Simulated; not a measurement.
A set of 12 reactions (redistribution), with CCSD(T)/CBS values in kJ/mol:

```csv
reaction,ΔE
`BrC[SiH2]Br` + `N=CBN` → `N=C[SiH2]CBr` + `NBBr`,31.2
`CB(N)Br` + `NB(Cl)O[SiH3]` → `NB(Br)O[SiH3]` + `CB(N)Cl`,-8.3
`B[SiH2]N[SiH2]F` + `CB([SiH3])S` → `BB([SiH3])S` + `C[SiH2]N[SiH2]F`,-32.8
`N[Si](F)([SiH3])S` + `C[O][Al]([NH2])[Cl]` → `CO[Si](N)(F)[SiH3]` + `[NH2][Al]([SH])[Cl]`,-26.3
`BSBS` + `CB(O)S` → `BSBC` + `OB(S)S`,22.8
`C[O][GeH2][CH3]` + `N[SiH](S)Cl` → `C[O][GeH2][Cl]` + `C[SiH](N)S`,28.3
`OC(F)(F)[SiH2]Cl` + `CB(C)N` → `OC(F)(F)[SiH3]` + `CB(N)CCl`,158.7
`C[CH](C)[MgH]` + `C[CH2][InH2]` → `C[CH2][MgH]` + `C[CH](C)[InH2]`,-6.7
`FBO[SiH2][SiH3]` + `C[Te]C` → `C[Te][SiH2][SiH3]` + `COBF`,78.4
`[F][AlH][CH2][SiH3]` + `[CH3][Al]1[NH][SiH]1C` → `[CH3][Al]([F])[CH2][SiH3]` + `C[SiH]1[NH][AlH]1`,-1.3
`C[S][AlH][OH]` + `C[S][Mg][Cl]` → `C[S][AlH][Cl]` + `C[S][Mg][OH]`,51.6
`O[SiH2][SiH2]O` + `[GaH2][Br]` → `O[SiH2][SiH2]Br` + `[OH][GaH2]`,51.9
```

Calculated with an electronic-structure code (gas phase, PBE0-D4/def2-TZVP geometries, no zero-point term in ΔE). CCSD(T)/CBS adds triple-zeta CCSD(T) − MP2 to the extrapolated MP2 energy (def2 sets, frozen cores). This one scheme is used for every species. DFT in def2-TZVPP. def2 core potentials past Kr. For Br, Ga, Ge, In, Mg, Te outer-core shells are correlated without core-valence functions, which leaves a few kJ/mol of doubt a bond. Scalar relativity is left out up to krypton. One conformer a species, not always the lowest.

Task: Give the mean, mean absolute and largest difference (level minus CCSD(T)/CBS, kJ/mol) for: ωB97X-V, ωB97M-V, B2PLYP, PBE, r2SCAN, PBE0, HF/def2-TZVPP, SCS-MP2/def2-TZVPP, CCSD/def2-TZVPP, CCSD(T)/def2-TZVPP, MP2/def2-QZVPP, HF/CBS(def2), MP2/CBS(def2), CCSD/CBS(def2). (Estimate.)

Result: the program gave:
```json
{"level": "ωB97X-V", "mean": "0.0", "mean absolute": "2.4", "largest": "-4.4"}
{"level": "ωB97M-V", "mean": "0.6", "mean absolute": "1.9", "largest": "4.4"}
{"level": "B2PLYP", "mean": "0.7", "mean absolute": "2.1", "largest": "-4.8"}
{"level": "PBE", "mean": "-1.3", "mean absolute": "3.7", "largest": "-18.0"}
{"level": "r2SCAN", "mean": "0.3", "mean absolute": "2.2", "largest": "-5.8"}
{"level": "PBE0", "mean": "-0.3", "mean absolute": "3.0", "largest": "-15.1"}
{"level": "HF/def2-TZVPP", "mean": "1.7", "mean absolute": "8.4", "largest": "23.5"}
{"level": "SCS-MP2/def2-TZVPP", "mean": "0.4", "mean absolute": "1.7", "largest": "4.5"}
{"level": "CCSD/def2-TZVPP", "mean": "0.4", "mean absolute": "2.1", "largest": "5.9"}
{"level": "CCSD(T)/def2-TZVPP", "mean": "0.0", "mean absolute": "1.8", "largest": "-3.8"}
{"level": "MP2/def2-QZVPP", "mean": "0.6", "mean absolute": "1.7", "largest": "6.0"}
{"level": "HF/CBS(def2)", "mean": "1.9", "mean absolute": "8.8", "largest": "22.5"}
{"level": "MP2/CBS(def2)", "mean": "0.5", "mean absolute": "2.1", "largest": "7.0"}
{"level": "CCSD/CBS(def2)", "mean": "0.4", "mean absolute": "1.3", "largest": "3.4"}
```

The largest T1 diagnostic in the set is 0.016, for `BB([SiH3])S` (customary mark 0.02).

CCSD(T)/CBS is a level of theory with its own doubt, and the functionals carry their triple-zeta basis error, so these figures describe this set and don't rank the functionals.

Wall times of runs on species here (4 to 14 atoms): PBE0-D4/def2-TZVPP single point (48 runs), 1.2 to 13 s each on 2 to 4 threads, plus one NVIDIA H100 GPU for one of the runs; B97M-V/def2-TZVPP single point (34 runs), 3.1 to 36 s each on 2 to 4 threads; wB97X-V/def2-TZVPP single point (48 runs), 3.1 to 19 s each on 2 to 4 threads, plus one NVIDIA H100 GPU for one of the runs; MP2/def2-QZVPP single point (44 runs), 5.5 to 58 s each on 2 to 4 threads, plus one NVIDIA H100 GPU for 2 of the runs; PBE0-D4/def2-TZVP relaxation (48 runs), 6 s to 5.7 min each on 2 to 4 threads, plus one NVIDIA H100 GPU for one of the runs; PBE0-D4/def2-TZVP vibrational analysis (34 runs), 30 s to 10 min each on 2 to 4 threads. They ran on various AMD EPYC, Arm Neoverse and Intel Xeon processors (where recorded). Some hosts and some GPUs were shared, and the program was a development build.
